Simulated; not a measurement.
Reactions of C2H6BFSi, SMILES `C=C(F)B[SiH3]`.

Gas-phase electronic energies from the program, PBE0-D4/def2-TZVP geometries. CBS: MP2 limit from def2 TZ/QZ plus the TZ coupled-cluster correction, frozen cores. This one scheme is used for every species. DFT in def2-TZVPP. For Se outer-core shells are correlated without core-valence functions, which leaves a few kJ/mol of doubt a bond. Scalar relativity is left out up to krypton. Each species was taken in one conformer, which may not be the lowest.

```json
{"reaction": "`C=C(F)B[SiH3]` + `O[SiH3]` → `[SiH3]BO[SiH3]` + `C=CF`", "CCSD(T)/CBS(def2) (kJ/mol)": "-104"}
{"reaction": "`C=C(F)B[SiH3]` + CH₃OH → `COB[SiH3]` + `C=CF`", "CCSD(T)/CBS(def2) (kJ/mol)": "-118"}
{"reaction": "`C=C(F)B[SiH3]` + HCl → `[SiH3]BCl` + `C=CF`", "CCSD(T)/CBS(def2) (kJ/mol)": "-65"}
{"reaction": "`C=C(F)B[SiH3]` + HCl → `C=C(F)BCl` + SiH₄", "CCSD(T)/CBS(def2) (kJ/mol)": "-111"}
{"reaction": "`C=C(F)B[SiH3]` → `CC1[SiH2]B1F`", "CCSD(T)/CBS(def2) (kJ/mol)": "-130"}
{"reaction": "`C=C(F)B[SiH3]` + H₂Se → `C=C([SeH])B[SiH3]` + H–F", "CCSD(T)/CBS(def2) (kJ/mol)": "?"}
{"reaction": "`C=C(F)B[SiH3]` → `C[C@H]1B[Si@@H]1F`", "CCSD(T)/CBS(def2) (kJ/mol)": "?"}
{"reaction": "`C=C(F)B[SiH3]` + `CN[SiH3]` → `CN([SiH3])B[SiH3]` + `C=CF`", "CCSD(T)/CBS(def2) (kJ/mol)": "-117"}
{"reaction": "`C=C(F)B[SiH3]` + H₂S → `C=C(F)BS` + SiH₄", "CCSD(T)/CBS(def2) (kJ/mol)": "-112"}
{"reaction": "`C=C(F)B[SiH3]` → `B[Si@@H]1C[C@H]1F`", "CCSD(T)/CBS(def2) (kJ/mol)": "?"}
```

Q: Fill in the missing values. (Best estimate.)

A: Computed: `C=C(F)B[SiH3]` + H₂Se → `C=C([SeH])B[SiH3]` + H–F: -38.8 kJ/mol; `C=C(F)B[SiH3]` → `C[C@H]1B[Si@@H]1F`: -125.8 kJ/mol; `C=C(F)B[SiH3]` → `B[Si@@H]1C[C@H]1F`: +77.2 kJ/mol.

Largest T1 diagnostic: 0.017, for `B[Si@@H]1C[C@H]1F`.

Wall times of runs on species here (2 to 15 atoms): PBE0-D4/def2-TZVPP single point (20 runs), 0.15 to 6 s each; PBE0-D4/def2-TZVP vibrational analysis (16 runs), 1.2 s to 4.6 min each. They ran on 2 to 4 threads of various AMD EPYC, Arm Neoverse and Intel Xeon processors (where recorded). Some hosts were shared, so the times are rough. The program was a development build.
